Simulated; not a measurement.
Two isomers of CH5FOSSi: A = `OC(F)[SiH2]S`, B = `OC(F)([SiH3])S`.

Computed with an electronic-structure code on PBE0-D4/def2-TZVP structures; ΔE is electronic, products minus reactants. CCSD(T)/CBS adds triple-zeta CCSD(T) − MP2 to the extrapolated MP2 energy (def2 sets, frozen cores). Functionals use def2-TZVPP. B3LYP here is the variant with VWN-RPA as its local correlation; programs differ in this. One conformer a species, not always the lowest.

A:

Z-matrix (Å, degrees):
```
C
F 1 1.403
Si 1 1.914 2 106.5
O 1 1.370 2 110.3 3 -122.4
H 1 1.094 2 106.2 3 121.9
S 3 2.141 1 105.4 2 -75.6
H 3 1.482 1 111.1 2 46.5
H 3 1.482 1 110.5 2 170.8
H 4 0.969 1 108.5 2 79.1
H 6 1.345 3 93.7 1 66.2
```

B:

```xyz
10

O     1.039   -0.080   -1.392
C     0.133    0.344   -0.462
F     0.355    1.680   -0.157
Si    0.299   -0.705    1.133
S    -1.552    0.209   -1.177
H     0.879    0.386   -2.225
H     1.660   -0.531    1.701
H    -0.725   -0.207    2.083
H     0.048   -2.121    0.783
H    -2.135    1.026   -0.287
```

Question: Which is lower in electronic energy at CCSD(T)/CBS, and by how much? (An estimate is asked.)

Answer: the program gave: A, by 102.2 kJ/mol.

Question: Give E(B) − E(A) in kJ/mol with PBE-D4, HF/def2-TZVPP, B3LYP, CCSD/def2-TZVPP, CCSD(T)/def2-TZVPP, PBE0-D4, ωB97M-V. (Estimate.)

Answer: The calculation gave: PBE-D4 101.8, HF/def2-TZVPP 104.8, B3LYP 102.1, CCSD/def2-TZVPP 103.2, CCSD(T)/def2-TZVPP 101.7, PBE0-D4 105.5, ωB97M-V 102.0. None reverses the order clearly.

Largest T1 diagnostic: 0.013.

From PBE to PBE0 (25 % exact exchange), in def2-TZVPP and without D4, E(B) − E(A) moves by +3.5 kJ/mol.

Wall-clock times of runs on species here (10 atoms): PBE-D4/def2-TZVPP single point (2 runs), 2 s each; PBE0-D4/def2-TZVPP single point (2 runs), 2.5 s each; wB97M-V/def2-TZVPP single point (2 runs), 9.5 s each; PBE0-D4/def2-TZVP relaxation (2 runs), 22 to 30 s each; CCSD(T)/def2-TZVPP single point (2 runs), 2 to 2.1 min each. They ran on 4 threads of Arm Neoverse V2. The hosts were shared with other jobs. The program was a development build.
